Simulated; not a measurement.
A set of 12 reactions (ligand exchange), with CCSD(T)/CBS values in kJ/mol:

```json
{"reaction": "`C[O][Ti]([NH2])([NH2])[NH2]` + H–F → `[NH2][Ti]([NH2])([NH2])[F]` + CH₃OH", "ΔE": "-36.1"}
{"reaction": "`C[BH][GeH2][F]` + `[NH2][GeH3]` → `[F][GeH2][NH][GeH3]` + `BC`", "ΔE": "-40.8"}
{"reaction": "`[SiH3]C(Br)Br` + `C=C[SiH](C)O` → `C=C[SiH](C)O[SiH3]` + `BrCBr`", "ΔE": "-109.0"}
{"reaction": "`C[SiH](O)[SiH2]O` + H–F → `O[SiH2][SiH](O)F` + CH₄", "ΔE": "-150.0"}
{"reaction": "`C[Se][SiH3]` + `N=C(N)O` → `N=C(N)O[SiH3]` + `C[SeH]`", "ΔE": "-19.5"}
{"reaction": "`N[SiH2]B(F)F` + `N[Si](O)(O)O` → `N[SiH2]O[Si](N)(O)O` + `FBF`", "ΔE": "-161.5"}
{"reaction": "`FC([SiH3])[SiH2]S` + `O[SiH](F)F` → `F[SiH](F)O[SiH2]S` + `FC[SiH3]`", "ΔE": "-119.8"}
{"reaction": "`B[SiH2][B](O)[AlH2]` + `OC[SiH2][SiH3]` → `[AlH2][O]C[SiH2][SiH3]` + `B[SiH2]BO`", "ΔE": "-185.6"}
{"reaction": "`C[Si](Cl)(Cl)c1ccccc1` + HI → `C[Si](Cl)(Cl)I` + `c1ccccc1`", "ΔE": "-77.0"}
{"reaction": "`C[S][Mg][SH]` + CH₃SH → `C[S][Mg][S]C` + H₂S", "ΔE": "18.3"}
{"reaction": "`NB(Cl)Cl` + `OC=S` → `NB(Cl)OC=S` + HCl", "ΔE": "-23.8"}
{"reaction": "`[NH2][In]([NH2])[SH]` + H₂S → `[NH2][In]([SH])[SH]` + NH₃", "ΔE": "-84.3"}
```

Calculated with an electronic-structure code (gas phase, PBE0-D4/def2-TZVP geometries, no zero-point term in ΔE). CCSD(T)/CBS adds triple-zeta CCSD(T) − MP2 to the extrapolated MP2 energy (def2 sets, frozen cores). This one scheme is used for every species. Functionals use def2-TZVPP. B3LYP here is the variant with VWN-RPA as its local correlation; programs differ in this. Elements past krypton have def2 core potentials. For Br, Ge, I, In, Mg, Se, Ti outer-core shells are correlated without core-valence functions, which leaves a few kJ/mol of doubt a bond. Scalar relativity is left out up to krypton. One conformer a species, not always the lowest.

Give the mean, mean absolute and largest difference (level minus CCSD(T)/CBS, kJ/mol) for: PBE-D4, ωB97X-V, B2PLYP, PBE, r2SCAN, PBE0, B3LYP, MP2/def2-TZVPP, SCS-MP2/def2-TZVPP, CCSD(T)/def2-TZVPP, SCS-MP2/def2-QZVPP, HF/CBS(def2), MP2/CBS(def2), CCSD/CBS(def2). (Estimate.)

The calculation gave: 
| level | mean | mean absolute | largest |
| --- | --- | --- | --- |
| PBE-D4 | 9.8 | 12.6 | 39.5 |
| ωB97X-V | -1.1 | 4.0 | -16.8 |
| B2PLYP | -3.6 | 4.5 | -10.7 |
| PBE | 9.2 | 13.6 | 38.3 |
| r2SCAN | 1.1 | 6.8 | 18.4 |
| PBE0 | 5.0 | 9.7 | 23.9 |
| B3LYP | -2.9 | 6.7 | -17.8 |
| MP2/def2-TZVPP | -2.2 | 3.9 | -14.1 |
| SCS-MP2/def2-TZVPP | -4.8 | 6.2 | -19.9 |
| CCSD(T)/def2-TZVPP | -0.2 | 2.4 | 11.7 |
| SCS-MP2/def2-QZVPP | -5.1 | 5.5 | -19.5 |
| HF/CBS(def2) | -17.4 | 18.3 | -43.1 |
| MP2/CBS(def2) | -2.0 | 4.3 | -12.6 |
| CCSD/CBS(def2) | -2.3 | 2.5 | -7.5 |

The largest T1 diagnostic in the set is 0.024, for `[NH2][Ti]([NH2])([NH2])[F]` (customary mark 0.02).

CCSD(T)/CBS is a level of theory with its own doubt, and the functionals carry their triple-zeta basis error, so these figures describe this set and don't rank the functionals.

Wall-clock times of runs on species here (2 to 18 atoms): PBE-D4/def2-TZVPP single point (46 runs), 0.2 to 7 s each on 2 to 6 threads, plus one NVIDIA H100 GPU for 4 of the runs; PBE0-D4/def2-TZVPP single point (46 runs), 0.15 to 8 s each on 2 to 6 threads, plus one NVIDIA H100 GPU for 4 of the runs; CCSD(T)/def2-QZVPP single point (12 runs), 0.75 to 87 s each on 2 to 4 threads, plus one NVIDIA H100 GPU for 2 of the runs; MP2/def2-QZVPP single point (34 runs), 6.5 to 46 s each on 2 to 6 threads, plus one NVIDIA H100 GPU for 5 of the runs; CCSD(T)/def2-TZVPP single point (46 runs), 0.25 s to 17 min each on 2 to 6 threads, plus one NVIDIA H100 GPU for 7 of the runs; PBE0-D4/def2-TZVP vibrational analysis (34 runs), 1.2 s to 7.6 min each on 2 to 4 threads, plus one NVIDIA H100 GPU for 3 of the runs. They ran on various AMD EPYC, Arm Neoverse and Intel Xeon processors (where recorded). Some hosts and some GPUs were shared, and the program was a development build.
